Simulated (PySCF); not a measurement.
Here is a job for PySCF.
```python
from pyscf import gto, scf, dft

mol = gto.Mole()
mol.atom = '''
    Sb    0.000000    0.000000    0.000000
'''
mol.basis = 'sto-3g'
mol.charge = 0
mol.spin = 3
mol.verbose = 4
mol.build()

mf = dft.UKS(mol)
mf.xc = 'm062x'
mf.kernel()
```

### Question
What does this run give for the number of basis functions, total energy, HOMO energy?

### Answer

```json
{
 "number_of_basis_functions": "27",
 "total_energy": "-6253.585866 Ha",
 "HOMO energy": "-4.43 eV"
}
```

These values belong to the state on which the SCF converged, which isn't shown to be the lowest.
